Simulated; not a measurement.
```yaml
crystal:
  periodic: [false, false, false]
  atoms:
    - {symbol: Ni, position_ang: [0.287460, 0.000181, 0.287127]}
    - {symbol: O, position_ang: [0.403967, 0.009489, 2.480476]}
    - {symbol: H, position_ang: [1.078302, 0.472975, 3.015967]}
    - {symbol: H, position_ang: [-0.116723, -0.500850, 3.131259]}
    - {symbol: O, position_ang: [2.480239, -0.014071, 0.403541]}
    - {symbol: H, position_ang: [3.010645, -0.461157, 1.092930]}
    - {symbol: H, position_ang: [3.133793, 0.489929, -0.119888]}
    - {symbol: N, position_ang: [-1.812756, 0.169423, 0.418596]}
    - {symbol: C, position_ang: [-2.107384, 1.554920, 0.879270]}
    - {symbol: C, position_ang: [-1.191260, 2.523501, 0.146255]}
    - {symbol: N, position_ang: [0.220540, 2.110432, 0.366601]}
    - {symbol: H, position_ang: [-2.280136, 0.006753, -0.487392]}
    - {symbol: H, position_ang: [-2.257521, -0.507049, 1.057214]}
    - {symbol: H, position_ang: [-3.171844, 1.830091, 0.728050]}
    - {symbol: H, position_ang: [-1.908642, 1.595488, 1.969627]}
    - {symbol: H, position_ang: [-1.392985, 2.496960, -0.945437]}
    - {symbol: H, position_ang: [-1.383273, 3.565003, 0.478926]}
    - {symbol: H, position_ang: [0.511541, 2.408895, 1.310481]}
    - {symbol: H, position_ang: [0.839564, 2.629119, -0.273856]}
    - {symbol: N, position_ang: [0.367873, -2.109929, 0.220166]}
    - {symbol: C, position_ang: [0.147226, -2.523441, -1.191406]}
    - {symbol: C, position_ang: [0.879275, -1.554657, -2.108082]}
    - {symbol: N, position_ang: [0.418500, -0.169213, -1.813174]}
    - {symbol: H, position_ang: [1.312888, -2.405710, 0.510258]}
    - {symbol: H, position_ang: [-0.270927, -2.630119, 0.839633]}
    - {symbol: H, position_ang: [0.480615, -3.564733, -1.383335]}
    - {symbol: H, position_ang: [-0.944571, -2.497754, -1.392701]}
    - {symbol: H, position_ang: [1.969783, -1.595096, -1.910205]}
    - {symbol: H, position_ang: [0.727267, -1.829857, -3.172415]}
    - {symbol: H, position_ang: [-0.487941, -0.006890, -2.279797]}
    - {symbol: H, position_ang: [1.056464, 0.507390, -2.258698]}
basis:
  gaussian: {orbitals: def2-TZVP, fitting: {mean_field: def2-universal-jkfit}}
total_charge: 3
magnetization: {spin_polarized: true, initial_magnetization: 1}
hamiltonian: {xc: {name: PBE0}, dispersion: d3bj}
scf: {omitted_lower_state_checks: [starts]}
```

```sh
$ dft run in.yaml --threads 2 --pin off --events-out ev --progress --plain --max-ram 22528MiB --backend cuda --devices 0, --max-vram 18GiB
```

It prints (some lines left out):

```
Functional definition: PBE0
1386 factors; integrals over basis functions are off by at most 8.8e-1 eV
mean field evaluation 1: about -55413.6501 eV, gradient 1.9e2 eV
mean field evaluation 2: about -54018.8298 eV, gradient 5.4e2 eV
mean field evaluation 4: about -55359.8990 eV, gradient 2.6e2 eV
mean field evaluation 8: about -55527.3061 eV, gradient 3.3e0 eV
mean field evaluation 16: about -55527.3994 eV, gradient 1.1e0 eV
mean field -55528.17138580 eV, -2040.6226600818 hartree, gradient 2.6e-5 eV, S^2 0.934206; 0 other end points of the search recorded, 0 dependent functions left out
reference -55528.17142700 eV, -2040.6226615959 hartree; 57, 56 occupied and 418, 419 virtual orbitals, 1386 factors
Total energy: -55528.97621780 eV, -2040.6522371122 hartree
Checks for a lower state left out: starts
```

Run time 7 s (2 threads of AMD EPYC 7R13 on a shared host and a share (18 GiB) of an NVIDIA H100 80GB HBM3), peak host memory 1.1 GiB.

The charge 3 doublet is spin-contaminated (final ⟨S²⟩ up to 0.93, 0.75 for a pure state).
